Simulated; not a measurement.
Values are calculated unless marked as measured or tabulated.
All-electron atom: Gd III in [Xe] 4f7 5d0.5 6p0.5 (fractional occupations, a model configuration).

Level of theory: scalar-relativistic Kohn-Sham, LDA (Slater exchange, Perdew-Zunger correlation), spin-polarised, spherical densities, point nucleus; open shells are filled with parallel spins first (spin-orbit coupling, left out, can overturn this in heavy ions) (a radial shooting solver on a logarithmic mesh with Libxc functionals).

Energy parts (eV):
part                      energy
total                 -306484.84
kinetic                329052.12
electron-nucleus      -746911.15
Hartree                117929.98
exchange-correlation    -6555.80

Orbitals (lengths in bohr, moments of r in powers of bohr; r(max) is where P^2 peaks):
orbital	occ.	eigenvalue (eV)	<r^2>	r(max)	<r^4>	<1/r>
1s up	1	-50072.54	0.0006556	0.01393	1.143e-06	71.61
1s down	1	-50072.53	0.0006556	0.01393	1.143e-06	71.61
2s up	1	-8281.194	0.01029	0.07906	0.0001819	16.61
2s down	1	-8281.069	0.01029	0.07906	0.0001819	16.61
2p up	3	-7374.131	0.008287	0.06396	0.0001358	15.51
2p down	3	-7374.038	0.008287	0.06396	0.0001358	15.51
3s up	1	-1848.028	0.06844	0.2245	0.007066	6.089
3s down	1	-1845.340	0.06833	0.2244	0.007042	6.095
3p up	3	-1567.033	0.06860	0.2203	0.007404	5.727
3p down	3	-1564.366	0.06846	0.2201	0.007372	5.733
3d up	5	-1195.042	0.05761	0.1800	0.005910	5.436
3d down	5	-1192.950	0.05745	0.1799	0.005873	5.442
4s up	1	-386.1571	0.3455	0.5158	0.1736	2.572
4s down	1	-380.2486	0.3457	0.5156	0.1739	2.571
4p up	3	-293.4795	0.3901	0.5383	0.2276	2.364
4p down	3	-287.6373	0.3906	0.5381	0.2286	2.362
4d up	5	-165.2495	0.4695	0.5590	0.3585	2.084
4d down	5	-159.5274	0.4719	0.5588	0.3637	2.080
5s up	1	-66.7686	1.961	1.190	5.667	1.007
5s down	1	-63.6968	2.017	1.201	6.017	0.9898
5p up	3	-43.8577	2.666	1.344	10.89	0.8538
5p down	3	-41.4485	2.767	1.363	11.77	0.8350
4f up	7	-26.4100	0.9266	0.5656	2.261	1.539
4f down	0	-21.3310	1.040	0.5688	3.100	1.498
5d up	0.5	-17.3062	6.085	1.843	63.51	0.5624
5d down	0	-15.9385	6.433	1.897	71.24	0.5445
6p up	0.5	-12.0506	17.94	3.652	460.9	0.3152
6p down	0	-11.1006	19.08	3.728	528.0	0.3071

The highest occupied level is 6p up at -12.051 eV. The configuration is held as typed, so some empty levels lie below it. Spin moment in Bohr magnetons: 8. Summed over all electrons, <r^2> = 47.71 bohr^2, which gives a Langevin (diamagnetic) susceptibility term of -37.8 x 10^-6 cm^3/mol. The density falls to 0.001 e/bohr^3 at r = 4.08 bohr.

Run time: the run behind this took 0.38 s of wall time on one thread (processor not recorded).
